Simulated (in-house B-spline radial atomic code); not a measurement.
Orbital energies and mean radii along the 56-electron series, configuration [Kr] 4d10 4f10. The effective charge is n√(-2ε), a non-relativistic measure. Computed with an all-electron radial atomic-structure program (B-spline basis): Dirac-Hartree-Fock, average of the configuration, finite nuclei.

For ions that NIST doesn't list, the configuration is carried over from the isoelectronic series.

```
  ion    Z  energy of 3d5/2 (Eh)  mean radius of 3d5/2 (bohr)  energy of 4d5/2 (Eh)  mean radius of 4d5/2 (bohr)  energy of 4p1/2 (Eh)  mean radius of 4p1/2 (bohr)  effective charge of 3d5/2
Lr47+  103               -252.75                      0.12179               -107.56                      0.28949               -140.72                      0.25556                     67.449
Rf48+  104                     ?                            ?                     ?                            ?                     ?                            ?                          ?
Db49+  105               -267.81                      0.11898               -115.25                      0.28139               -151.37                      0.24695                      69.43
Sg50+  106                -275.5                      0.11762               -119.19                      0.27751               -156.89                      0.24277                      70.42
Bh51+  107               -283.31                      0.11628               -123.19                      0.27373               -162.54                      0.23867                     71.411
Hs52+  108               -291.22                      0.11498               -127.26                      0.27004               -168.34                      0.23465                     72.401
Mt53+  109               -299.24                      0.11371               -131.39                      0.26646               -174.28                      0.23071                     73.392
Ds54+  110               -307.37                      0.11246               -135.58                      0.26297               -180.37                      0.22683                     74.382
Rg55+  111               -315.61                      0.11124               -139.84                      0.25956               -186.62                      0.22302                     75.373
Cn56+  112                     ?                            ?                     ?                            ?                     ?                            ?                          ?
Fl58+  114               -340.99                      0.10772               -153.01                      0.24985               -206.33                      0.21196                     78.344
Mc59+  115               -349.66                       0.1066               -157.53                      0.24677               -213.25                      0.20839                     79.335
Lv60+  116                     ?                            ?                     ?                            ?                     ?                            ?                          ?
Ts61+  117               -367.34                      0.10441               -166.75                      0.24082               -227.63                       0.2014                     81.315
Og62+  118               -376.34                      0.10335               -171.47                      0.23795               -235.12                      0.19797                     82.305
```

Fill in the row of Rf48+.

energy of 3d5/2 (Eh): -260.22; mean radius of 3d5/2 (bohr): 0.12037; energy of 4d5/2 (Eh): -111.37; mean radius of 4d5/2 (bohr): 0.28538; energy of 4p1/2 (Eh): -145.98; mean radius of 4p1/2 (bohr): 0.25121; effective charge of 3d5/2: 68.44.

Fill in the row of Cn56+.

energy of 3d5/2 (Eh): -323.96; mean radius of 3d5/2 (bohr): 0.11004; energy of 4d5/2 (Eh): -144.17; mean radius of 4d5/2 (bohr): 0.25624; energy of 4p1/2 (Eh): -193.02; mean radius of 4p1/2 (bohr): 0.21928; effective charge of 3d5/2: 76.363.

Fill in the row of Lv60+.

energy of 3d5/2 (Eh): -358.45; mean radius of 3d5/2 (bohr): 0.10549; energy of 4d5/2 (Eh): -162.11; mean radius of 4d5/2 (bohr): 0.24376; energy of 4p1/2 (Eh): -220.35; mean radius of 4p1/2 (bohr): 0.20487; effective charge of 3d5/2: 80.325.

How does the screening of 3d5/2 change?

Z less the effective charge goes from 35.55 at Z = 103 to 35.70 at Z = 118.

Cost: 15 timed runs behind this took 0.56 to 2.9 s of wall time each (median 0.91 s), on one thread (processor not recorded).
